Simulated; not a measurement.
Input:

Input:
```yaml
crystal:
  periodic: [false, false, false]
  atoms:
    - {symbol: C, position_ang: [-1.94066977, -0.20121438, -0.31648920]}
    - {symbol: C, position_ang: [-0.62923603, -0.04730212, 0.46914420]}
    - {symbol: C, position_ang: [0.51162928, 0.04847064, -0.49660367]}
    - {symbol: O, position_ang: [1.82473023, 0.25090033, 0.33402368]}
    - {symbol: H, position_ang: [-1.93813166, -1.10196070, -0.93088562]}
    - {symbol: H, position_ang: [-2.12155977, 0.66026270, -0.95969761]}
    - {symbol: H, position_ang: [-2.76997795, -0.27577569, 0.38432706]}
    - {symbol: H, position_ang: [-0.66563911, 0.85062281, 1.08836225]}
    - {symbol: H, position_ang: [-0.49501407, -0.91382610, 1.12395151]}
    - {symbol: H, position_ang: [0.50525323, 0.94365504, -1.11189190]}
    - {symbol: H, position_ang: [0.68600474, -0.84917172, -1.08515396]}
    - {symbol: H, position_ang: [2.64514613, 0.25645477, -0.19366755]}
    - {symbol: H, position_ang: [1.90573590, -0.37718851, 1.07615838]}
basis:
  gaussian:
    orbitals: 6-31G*
total_charge: 1
magnetization: {spin_polarized: false}
correlation: {method: ccsd_t, electrons: outside_noble_gas}
```

### Question
Which total energy does the run end on?

### Answer
-194.05434 Eh (CCSD(T)/6-31G*).

It need not be the lowest isomer of its formula.
